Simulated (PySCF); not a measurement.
This PySCF input asks for the NMR shieldings of `C#C[C@](C)([SiH3])C(=S)CF`, C₆H₉FSSi; the geometry comes from GFN2-xTB.

```python
import basis_set_exchange as bse
import numpy as np
from pyscf import gto, dft
from pyscf.prop import nmr

atoms = """
C     0.833061    0.213805   -2.443675
C     0.292471    0.166963   -1.375748
C    -0.402619    0.097170   -0.112598
C    -1.916221    0.117126   -0.333084
Si    0.079729    1.722322    0.886325
C     0.043871   -1.024852    0.722294
S    -0.922466   -1.776874    1.804275
C     1.450148   -1.530503    0.577998
F     2.364609   -0.536326    0.332509
H     1.314670    0.257196   -3.374477
H    -2.442619    0.197037    0.614782
H    -2.193689    0.955513   -0.967681
H    -2.232029   -0.806509   -0.818139
H    -0.559561    1.582242    2.193049
H    -0.517601    2.804513    0.105596
H     1.526951    1.838085    0.964804
H     1.770349   -2.048890    1.487083
H     1.502187   -2.221701   -0.274973
"""
names = dict.fromkeys(["C", "Si", "S", "F", "H"], "pcSseg-1")
basis = {el: gto.basis.parse(bse.get_basis(n, elements=[el], fmt="nwchem")) for el, n in names.items()}
mol = gto.M(atom=atoms, basis=basis, charge=0, verbose=0)
mf = dft.RKS(mol, xc="PBE0")
mf.grids.level = 2
mf.grids.alignment = dft.numint.BLKSIZE   # the property module wants whole blocks of grid points
mf.conv_tol = 1e-9
mf.kernel()

calc = nmr.RKS(mf)   # GIAO
C = mf.mo_coeff
Co = C[:, mf.mo_occ > 0]
resp = mf.gen_response(singlet=True, hermi=2)
def vind(x):   # induced exchange potential for any number of trial vectors
    d = np.einsum("pi,xij,qj->xpq", C, 2 * x.reshape(-1, C.shape[1], Co.shape[1]), Co, optimize=True)
    return np.einsum("xpq,pi,qj->xij", resp(d - d.transpose(0, 2, 1)), C, Co, optimize=True).ravel()
mo1, _ = nmr.rhf.solve_mo1(calc, with_cphf=vind)
sigma = calc.kernel(mo1)
for i, s in enumerate(sigma):   # ppm
    w = np.linalg.eigvalsh((s + s.T) / 2)
    print("%2d %-2s iso %8.1f  s11 %8.1f  s22 %8.1f  s33 %8.1f" % (i, mol.atom_pure_symbol(i), w.mean(), *w))
```

**Question.** Give the expected output.

**Answer.** 
```
 0 C  iso    102.9  s11     38.5  s22     47.2  s33    223.0
 1 C  iso     98.0  s11     -8.6  s22      4.7  s33    298.1
 2 C  iso    136.6  s11     96.1  s22    147.3  s33    166.5
 3 C  iso    156.4  s11    143.0  s22    150.4  s33    175.8
 4 Si iso    372.9  s11    312.0  s22    355.8  s33    450.7
 5 C  iso    -85.7  s11   -243.9  s22   -141.4  s33    128.1
 6 S  iso   -397.0  s11  -1615.4  s22   -293.2  s33    717.5
 7 C  iso     90.1  s11     64.1  s22     83.5  s33    122.6
 8 F  iso    383.3  s11    330.1  s22    365.7  s33    454.2
 9 H  iso     29.4  s11     24.5  s22     25.1  s33     38.6
10 H  iso     29.2  s11     24.9  s22     27.9  s33     34.9
11 H  iso     30.0  s11     26.2  s22     28.4  s33     35.4
12 H  iso     30.0  s11     26.5  s22     27.5  s33     36.1
13 H  iso     28.0  s11     24.5  s22     26.5  s33     33.0
14 H  iso     27.4  s11     24.5  s22     25.6  s33     32.1
15 H  iso     27.0  s11     22.7  s22     27.3  s33     31.1
16 H  iso     26.0  s11     20.6  s22     26.4  s33     30.9
17 H  iso     25.7  s11     23.6  s22     24.9  s33     28.7
```

These numbers come from an equivalent density-fitted implementation of the same equations, which agrees with the script to about 0.01 ppm for H and up to a few tenths of a ppm for heavy atoms, so last digits may differ.

**Question.** Turn these shieldings into chemical shifts. Referencing at the same level of theory: 13C (σ = 186.93 ppm), 29Si (σ = 349.16 ppm), 1H (σ = 31.72 ppm) against TMS; 33S (σ = 503.73 ppm) against CS2; 19F (σ = 170.95 ppm) against CFCl3.

**Answer.** Averaging equivalent atoms: C 5: 272.6; C 7: 96.8; C 1: 88.9; C 0: 84.0; C 2: 50.3; C 3: 30.5; Si 4: -23.7; S 6: 901; F 8: -212.4; H 17: 5.98; H 16: 5.76; H 13/14/15: 4.24; H 9: 2.34; H 10/11/12: 1.96 ppm. Unscaled 19F shifts against computed CFCl3 carry errors that often reach 10 to 50 ppm.

Size and cost of the density-fitted run: 212 basis functions, 47 s wall time on 1 thread of an Arm Neoverse V1, shared host; peak memory 1 GiB.
